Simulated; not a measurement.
An input meant for V₅O₂₂H₁₉ (charge 0, singlet).

```yaml
crystal:
  periodic: [false, false, false]
  atoms:
    - {symbol: V, position_ang: [-1.835781, -0.609141, 0.825211]}
    - {symbol: V, position_ang: [2.256474, -2.309097, -0.219749]}
    - {symbol: V, position_ang: [-0.735772, -4.632599, -1.510817]}
    - {symbol: V, position_ang: [-2.342402, 3.500748, 1.563833]}
    - {symbol: V, position_ang: [1.391300, 2.412423, -0.774160]}
    - {symbol: O, position_ang: [-3.617874, 4.041704, 2.635590]}
    - {symbol: O, position_ang: [2.033050, 3.035583, -2.277782]}
    - {symbol: O, position_ang: [-1.326536, 4.907663, 1.035521]}
    - {symbol: O, position_ang: [-3.022647, 2.766065, 0.199713]}
    - {symbol: O, position_ang: [2.391886, 3.417943, 0.303115]}
    - {symbol: O, position_ang: [-2.844413, -0.010603, 2.143345]}
    - {symbol: O, position_ang: [0.688821, 0.911767, -1.340395]}
    - {symbol: O, position_ang: [-1.340005, 2.483826, 2.279129]}
    - {symbol: O, position_ang: [-1.869264, 0.658540, -0.481577]}
    - {symbol: O, position_ang: [1.072032, 1.509867, 1.256860]}
    - {symbol: O, position_ang: [-0.109974, 3.248973, -0.604662]}
    - {symbol: O, position_ang: [3.152804, 1.124626, -0.661296]}
    - {symbol: O, position_ang: [-2.117010, -3.634913, -1.670783]}
    - {symbol: O, position_ang: [2.964739, -3.741068, -0.933786]}
    - {symbol: O, position_ang: [-0.250299, -0.778443, 1.325755]}
    - {symbol: O, position_ang: [-2.401848, -2.015655, 0.298642]}
    - {symbol: O, position_ang: [1.106334, -2.806100, 1.228420]}
    - {symbol: O, position_ang: [1.298582, -1.546527, -1.312991]}
    - {symbol: O, position_ang: [3.334052, -1.263919, 0.355491]}
    - {symbol: O, position_ang: [-0.301848, -4.610454, 0.026790]}
    - {symbol: O, position_ang: [-1.052278, -6.270597, -2.047737]}
    - {symbol: O, position_ang: [0.601159, -3.942203, -2.461456]}
    - {symbol: H, position_ang: [-3.603030, 3.892904, 3.592706]}
    - {symbol: H, position_ang: [2.028176, 2.428841, -3.034992]}
    - {symbol: H, position_ang: [-1.789635, 5.619515, 0.565088]}
    - {symbol: H, position_ang: [-2.583643, 1.882120, -0.173889]}
    - {symbol: H, position_ang: [2.566304, 3.040560, 1.181527]}
    - {symbol: H, position_ang: [-2.377663, 0.678500, 2.653222]}
    - {symbol: H, position_ang: [0.994596, -0.068280, -1.334451]}
    - {symbol: H, position_ang: [0.331068, 1.981138, 1.697746]}
    - {symbol: H, position_ang: [-1.010756, 0.845025, -0.943293]}
    - {symbol: H, position_ang: [0.727254, 0.574613, 1.256015]}
    - {symbol: H, position_ang: [-0.316358, 4.043116, -0.039410]}
    - {symbol: H, position_ang: [3.915891, 1.640656, -0.366346]}
    - {symbol: H, position_ang: [-2.353834, -3.009377, -0.907042]}
    - {symbol: H, position_ang: [2.364032, -4.114586, -1.621609]}
    - {symbol: H, position_ang: [0.468999, -1.950511, 1.381464]}
    - {symbol: H, position_ang: [3.219834, 0.230075, -0.210135]}
    - {symbol: H, position_ang: [0.511751, -3.566123, 0.944927]}
    - {symbol: H, position_ang: [-0.942540, -7.028974, -1.454459]}
    - {symbol: H, position_ang: [0.726295, -2.967612, -2.367306]}
basis:
  gaussian: {orbitals: STO-3G, nuclear_model: gaussian}
hamiltonian: {xc: {name: rPW86-PBE}}
kpoints: {mp_grid: {grid: [2, 2, 2]}}
output: {forces: true}
```

```sh
$ dft run in.yaml --threads 2 --pin off --events-out ev --progress --plain --max-ram 22528MiB --backend cuda --devices 0, --max-vram 18GiB
```

Q: Predict how the program answers.

A: The input was rejected before any iteration. The input holds a key that doesn't belong there.
```
Error: invalid value for `basis.gaussian`: such a run doesn't read kpoints; remove what it names
```

Time and hardware: the run behind this (46 atoms in its input) lasted 0.05 s of wall time on one NVIDIA H100 GPU, with 2 threads of AMD EPYC 7R13. The host and GPU were shared, so the time is rough. The program was a development build.
